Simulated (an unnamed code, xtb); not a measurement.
One start, two levels: C2H7FSi2, drawn as [CH][Si@H]([SiH3])CF.

```xyz
12

F      0.5003    -2.0493    -0.7283
Si     0.1159     1.4919    -1.1777
C     -2.0635    -0.3441     0.5894
Si    -0.2646     0.1545     0.5694
C      0.8074    -1.3683     0.4339
H     -0.7271     2.6916    -1.0678
H      1.5331     1.8830    -1.1915
H     -0.2078     0.7733    -2.4189
H     -2.2523    -1.0087     1.4571
H      0.0591     0.8705     1.8119
H      1.8748    -1.0672     0.4150
H      0.6246    -2.0270     1.3075
```
Charge 0, spin multiplicity 1.

With GFN2-xTB (xtb) the first stationary point (minimum) lies 80.3 kcal/mol below the start; it rearranges (lost Si2–Si4; formed Si2–C3), SMILES FC/[SiH]=C\[SiH3].

Q: What does PBE0/def2-TZVP, restricted as run in the unnamed code give from the same start?

A: The same connectivity: the first stationary point (minimum) lies 81.8 kcal/mol below the start; it rearranges (lost Si2–Si4; formed Si2–C3), SMILES FC/[SiH]=C/[SiH3]; point group Cs.
Distances (Å): F1–C5 1.381, Si2–C3 1.837, Si2–H6 1.491, Si2–H7 1.490, Si2–H8 1.491, C3–Si4 1.698, C3–H9 1.087, Si4–C5 1.891, Si4–H10 1.481, C5–H11 1.097, C5–H12 1.097; angles (°): C3–Si2–H6 112.1, C3–Si2–H7 109.3, C3–Si2–H8 112.1, H6–Si2–H7 108.2, H6–Si2–H8 106.9, H7–Si2–H8 108.2, Si2–C3–Si4 122.9, Si2–C3–H9 119.2, Si4–C3–H9 118.0, C3–Si4–C5 125.5, C3–Si4–H10 123.2, C5–Si4–H10 111.4, F1–C5–Si4 111.4, F1–C5–H11 108.7 (the first ones only). PBE0: Another start of this set ends 90.5 kcal/mol lower at this level (1-fluoro-1,3-disilacyclobutane: bonds 4 C–H, 4 C–Si, 1 F–Si, 3 H–Si; Cs; its Si···Si contact across the ring falls within the distance limit below but is not a bond). Bonds are judged by distance (1.2 times the sum of covalent radii, 1.32 for bridging hydrogen, 1.5 where pieces are held stiffly; atoms across a flat four-ring of two O, N, S or halogen bridges, and doubly bridged s-block atoms, are not joined).
